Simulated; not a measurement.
The structure below was handed to an optimiser as a first guess. Al2H4O3 (intended: SMILES [OH][Al]([OH])[O][AlH2]), bond Al2-O3 stretched by 0.5 A.

```xyz
9

O     -1.5445     1.7719     0.5143
Al    -0.8990     0.2163    -0.2342
O     -1.7801    -1.8769     0.2879
O      0.6717     0.2298    -1.2018
Al     2.1099    -0.1536    -0.1134
H     -2.0972     2.1910    -0.2060
H     -2.3647    -1.7645     1.0662
H      2.7246    -1.6268    -0.2887
H      3.1794     1.0128     0.1757
```
Charge 0, spin multiplicity 1.

Question: Does this structure survive relaxation with B3LYP (VWN5)/def2-TZVP, restricted as run, and what comes out?

Answer: After 33 energy evaluations the energy has fallen by 362.8 kJ/mol and the intended bonds are there. Against the start: Newly counted as bonds: Al2–O3 (2.33 → 1.69 Å). The end point (Cs): minimum.

Final geometry:
Bonds (Å): O1–Al2 1.697, O1–H6 0.958, Al2–O3 1.694, Al2–O4 1.679, O3–H7 0.959, O4–Al5 1.686, Al5–H8 1.577, Al5–H9 1.577; angles (°): Al2–O1–H6 123.7, O1–Al2–O3 118.2, O1–Al2–O4 123.1, O3–Al2–O4 118.7, Al2–O3–H7 121.9, Al2–O4–Al5 171.4, O4–Al5–H8 118.5, O4–Al5–H9 118.5, H8–Al5–H9 123.0.

Bonds are judged by distance (1.2 times the sum of covalent radii, 1.32 for bridging hydrogen, 1.5 where pieces are held stiffly; atoms across a flat four-ring of two O, N, S or halogen bridges, and doubly bridged s-block atoms, are not joined).
